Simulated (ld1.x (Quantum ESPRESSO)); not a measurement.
## Sm (Z = 62): excitation energies, all-electron against TM

```json
{
 "Element": "Sm",
 "Generator": "ld1.x (Quantum ESPRESSO) 7.5",
 "Type": "norm-conserving Troullier–Martins (Kleinman–Bylander form)",
 "Functional": "PBEsol",
 "Relativity": "scalar-relativistic",
 "Frozen core": "[Xe]",
 "Valence charge": "8",
 "Reference configuration": "4f6 5d0 6s2 6p0",
 "Partial waves": "6p (bound, empty): rc 3.75 bohr; 5d (bound, empty): rc 3.00 bohr; 4f (bound): rc 0.75 bohr; 6s (bound): rc 3.80 bohr",
 "Local potential": "the s channel",
 "Core correction": "a·sin(br)/r model core, default radius (core density twice the valence density)"
}
```

Energies are relative to the spin-unpolarised reference configuration 4f6 5d0 6s2 6p0; without spin polarisation the order of configurations can differ from experiment. Not all tests gave a result: 2 of 7 tests not solved or not reliable.

| valence configuration | charge | ΔE all-electron (eV) | error AE − PS (meV) |
| --- | --- | --- | --- |
| 4f6 5d0 6s1 6p0 | +1 | 5.963 | -8.4 |
| 4f6 5d0 6s0 6p0 | +2 | 16.951 | -77 |
| 4f5 5d0 6s0 6p0 | +3 | 40.833 | -2368 |
| 4f6 5d1 6s1 6p0 | 0 | 2.012 | -19 |
| 4f6 5d0.5 6s1.5 6p0 | 0 | 0.981 | -5.8 |

These tests converged, but a pseudo level misses the all-electron one widely, so the file describes the atom poorly there or has found another state: 4f5 5d0 6s0 6p0: 4f by 4.8 eV (a node warning on the way).

Run time: the calculation behind this needed 1.7 s of wall time on one thread (processor not recorded).
